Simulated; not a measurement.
Reactions of CH7BSi, SMILES `BC[SiH3]`.

Isolated molecules relaxed with PBE0-D4/def2-TZVP; ΔE leaves out vibrations. CBS: MP2 limit from def2 TZ/QZ plus the TZ coupled-cluster correction, frozen cores. This one scheme is used for every species. For Se outer-core shells are correlated without core-valence functions, which leaves a few kJ/mol of doubt a bond. Scalar relativity is left out up to krypton. One conformer a species, not always the lowest.

| reaction | CCSD/CBS(def2) (kcal/mol) | CCSD(T)/CBS(def2) (kcal/mol) |
| --- | --- | --- |
| `BC[SiH3]` + `C[C@H]1C[Si@H]1Cl` → `B[C@H]1C[Si@H]1Cl` + `CC[SiH3]` | -4.4 | -4.9 |
| `BC[SiH3]` + `C#C[SiH](F)CF` → `BC[SiH2]CF` + `C#C[SiH2]F` | 0.4 | 0.4 |
| `BC[SiH3]` + `N=C[SeH]` → `BC/N=C/[SeH]` + SiH₄ | 17.8 | 17.8 |
| `BC[SiH3]` + `FCS` → `FCSC[SiH3]` + BH₃ | 17.7 | 17.3 |
| `BC[SiH3]` + `[AlH2][SiH2]P` → `[AlH2][SiH2]BC[SiH3]` + PH₃ | 6.1 | 5.6 |
| `BC[SiH3]` + `BC[SiH](O)F` → `O[SiH](F)C[SiH3]` + `BCB` | 2.6 | 2.8 |
| `BC[SiH3]` + `BBC=C` → `C=CBC[SiH3]` + `BB` | -0.6 | -0.6 |
| `BC[SiH3]` + `F[SiH2]OC[SeH]` → `F[SiH2]BC[SiH3]` + `OC[SeH]` | 32.0 | 31.5 |
| `BC[SiH3]` + `[CH3][AlH][OH]` → `B[O][AlH][CH3]` + `C[SiH3]` | -29.7 | -29.3 |
| `BC[SiH3]` + `CCB(O)O` → `CCB(O)O[SiH3]` + `BC` | -18.4 | -17.6 |

Largest T1 diagnostic: 0.014, for `[AlH2][SiH2]BC[SiH3]`.

Wall-clock times of runs on species here: PBE0-D4/def2-TZVP vibrational analysis (23 runs), 3.5 s to 4.5 min each. They ran on 2 to 4 threads of various Arm Neoverse and Intel Xeon processors (where recorded). Some shared hosts; development build.
